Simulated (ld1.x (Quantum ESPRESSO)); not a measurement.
## Before and after: TM potential for actinium (Ac)

* Element: Ac
* Generator: ld1.x (Quantum ESPRESSO) 7.5
* Type: norm-conserving Troullier–Martins (Kleinman–Bylander form)
* Functional: PBEsol
* Relativity: scalar-relativistic
* Frozen core: [Rn]
* Valence charge: 3
* Reference configuration: 6d1 7s2 7p0
* Partial waves: 7p (bound, empty): rc 3.75 bohr; 6d (bound): rc 2.95 bohr; 5f channel at -0.1 Ry: rc 4.00 bohr; 7s (bound): rc 2.80 bohr
* Local potential: the s channel
* Core correction: Bessel-smoothed model core inside 1.45 bohr

Change: all radii but the core radius scaled by about 1.25 (s 3.50, p 4.70, d 3.70, f 5.02 bohr).

Cutoffs: the cutoffs (Ry, on a coarse ladder) from which the occupation-weighted sum of valence levels, in a spherical-Bessel basis at the reference potential, stays within 10 and 1 mRy of its value at 400 Ry; they do not see the model core or the augmentation charge, which bear on the density cutoff. Errors are all-electron minus pseudo energies relative to the spin-unpolarised reference configuration.

Question: How do hardness, ghosts and transferability respond?

Answer: The potential gets softer (8 Ry and 30 Ry → 8 Ry and 10 Ry); the bound ghost in p disappears; of the 7 tests that both files solve, the error grows in 6 and shrinks in 0 by more than 15 % and 0.3 meV (median size 17.1 → 28.3 meV). A larger radius leaves more room for a smooth pseudo-wave, so fewer plane waves are needed. More of the atom is replaced by a form fitted at one configuration, so other configurations suffer.

| quantity | base | changed |
| --- | --- | --- |
| cutoff, loose | 8 Ry | 8 Ry |
| cutoff, tight | 30 Ry | 10 Ry |
| loose cutoff by channel (10 mRy a level) | d 6 Ry, s 8 Ry | d 8 Ry, s 6 Ry |
| bound ghosts | p | none |
| error for 6d1 7s1 7p0, meV [ΔE 6.30 eV] | -2.3 | -10.0 |
| error for 6d1 7s0 7p0, meV [ΔE 17.53 eV] | -98 | -86 |
| error for 6d1 7s1.5 7p0, meV [ΔE 2.56 eV] | -0.1 | -1.9 |
| error for 6d1.5 7s1.5 7p0, meV [ΔE 0.87 eV] | -5.3 | -8.5 |
| error for 6d2 7s1 7p0, meV [ΔE 1.76 eV] | -17 | -28 |
| error for 6d0 7s2 7p1, meV [ΔE 1.45 eV] | -18 | -71 |
| error for 6d2 7s0 7p0, meV [ΔE 7.60 eV] | -31 | -53 |

 A true bound ghost makes a file unfit for plane-wave use even where its test errors are small: the radial tests pick states by their node count and pass the ghost by.

Timing: of two timed runs behind this, the shorter took 1.8 s of wall time and the longer 1.9 s, on one thread (processor not recorded).
